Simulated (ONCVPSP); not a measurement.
BLYP ONCV dataset for Mo, scalar-relativistic all-electron reference.

- Element: molybdenum (Mo)
- Generator: ONCVPSP 4.0.1
- Type: optimised norm-conserving Vanderbilt (ONCV)
- Functional: BLYP
- Relativity: scalar-relativistic
- Frozen core: [Kr]
- Valence charge: 6
- Reference configuration: 4d5 5s1
- Partial waves: 5s: rc 3.25 bohr, ncon 4, nbas 8, qcut 2.4 1/bohr, 1 projector; p scattering state at 0.06 Ha: rc 3.45 bohr, ncon 4, nbas 7, qcut 2.4 1/bohr, 1 projector; 4d: rc 2.30 bohr, ncon 3, nbas 8, qcut 7.8 1/bohr, 2 projectors, debl 3.7 Ha; f scattering state at 0.18 Ha: rc 2.50 bohr, ncon 4, nbas 8, qcut 3.8 1/bohr, 1 projector
- Local potential: polynomial inside 2.05 bohr (lpopt 3, dvloc0 6 Ha)
- Core correction: polynomial model core, fcfact 0.45

In the p channel the program set the typed energies aside and used 0.050 Ha.

Question: Does the generator finish with these settings?

Answer: Yes, a potential is produced and its reference levels are reproduced.

Question: Estimate the cutoffs (Ha) at which the residual kinetic energy of the hardest occupied pseudo-wave falls to 1 and 0.1 mHa per electron.

Answer: 17 Ha and 20 Ha.

Question: What does a ghost test show?

Answer: No bound ghost flagged; no localised positive-energy state flagged.

Question: Which valence shell sets the plane-wave cutoff?

Answer: 4d: 17 Ha for 1 mHa per electron, against 2 Ha for 5s.

Its largest configuration-test error is -351 meV (4d3 5s0). 1 of 4 tests not solved or not reliable.

The ONCVPSP run behind this took 5.9 s on one thread (processor not recorded).
